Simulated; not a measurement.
Cost and result for the atomization energy of `C=C(F)BC` (11 atoms, 10 bonds).

Cartesian coordinates in Å:
```
C 0.228 0.436 -1.706
C 0.251 -0.667 -0.960
F 0.517 -1.838 -1.586
B 0.001 -0.745 0.567
C -0.310 0.494 1.452
H 0.020 1.390 -1.242
H 0.413 0.410 -2.774
H 0.056 -1.829 1.073
H -1.257 0.332 1.981
H 0.441 0.559 2.250
H -0.358 1.458 0.945
```

The species carries charge 0 and has multiplicity 1. The geometry is a stationary point of PBE0-D4/def2-TZVP. It is one conformer, not always the lowest. Program: an electronic-structure code. All runs use 4 threads of an Intel Xeon 6975P-C on a shared host. Times are those of one run each, without the atoms' runs, and a repeat can differ threefold. Electronic energies, without spin–orbit coupling; frozen cores. CCSD(T)/CBS adds CCSD(T) − MP2 in def2-TZVPP to the MP2 limit, and its time is that of the two runs behind it. T1 = 0.012; the RHF reference is unstable towards UHF.

CCSD(T)/CBS is a level of theory with its own doubt, some kJ/mol a heavy atom from the limit and from the frozen cores, so smaller differences don't rank the functionals.

```csv
level,functions,wall time
LDA (SPW92)/def2-TZVPP,239,0.6 s
revPBE-D4/def2-TZVPP,239,0.95 s
BLYP-D4/def2-TZVPP,239,1 s
PBE-D4/def2-TZVPP (with forces),239,1.1 s
BHLYP-D4/def2-TZVPP,239,1.2 s
CAM-B3LYP-D4/def2-TZVPP,239,1.4 s
CCSD(T)/def2-SVP,100,2.4 s
PBE-QIDH/def2-TZVPP,239,2.6 s
ωB97X-V/def2-TZVPP,239,2.9 s
B97M-V/def2-TZVPP,239,3 s
MP2/def2-QZVPP,465,11 s
CCSD(T)/def2-TZVPP,239,29 s
CCSD(T)/CBS(def2),–,40 s
```

**Question.** What atomization energy does each give, and how far from CCSD(T)/CBS? (Estimate.)

**Answer.** Computed: 
```csv
level,atomization (kcal/mol),difference from CCSD(T)/CBS,per bond
LDA (SPW92)/def2-TZVPP,1209.9,157.4,15.7
revPBE-D4/def2-TZVPP,1057.8,5.3,0.5
BLYP-D4/def2-TZVPP,1059.1,6.6,0.7
PBE-D4/def2-TZVPP (with forces),1084.6,32.1,3.2
BHLYP-D4/def2-TZVPP,1030.4,-22.1,-2.2
CAM-B3LYP-D4/def2-TZVPP,1064.3,11.8,1.2
CCSD(T)/def2-SVP,1012.3,-40.2,-4.0
PBE-QIDH/def2-TZVPP,1054.6,2.1,0.2
ωB97X-V/def2-TZVPP,1056.9,4.4,0.4
B97M-V/def2-TZVPP,1061.8,9.3,0.9
MP2/def2-QZVPP,1061.9,9.4,0.9
CCSD(T)/def2-TZVPP,1029.6,-22.9,-2.3
CCSD(T)/CBS(def2),1052.5,0.0,0.0
```

From PBE to PBE0 (25 % exact exchange), in def2-TZVPP and without D4, the atomization energy moves by −18.4 kcal/mol: exact exchange takes away binding that semilocal exchange gives to molecules. Leaving LDA and LC-ωPBE aside and taking each functional with its dispersion term where it has one, the values spread over 54.2 kcal/mol, from BHLYP-D4 to PBE-D4. LDA lies +129.5 kcal/mol from PBE without D4, its usual overbinding. The D4 term adds +6.6 kcal/mol with B3LYP and +3.5 kcal/mol with PBE0; it sums over pairs of atoms, weighted by their polarisabilities, and B3LYP, whose exchange is more repulsive, gets the larger term.

B3LYP here is the variant with VWN-RPA as its local correlation; programs differ in this.
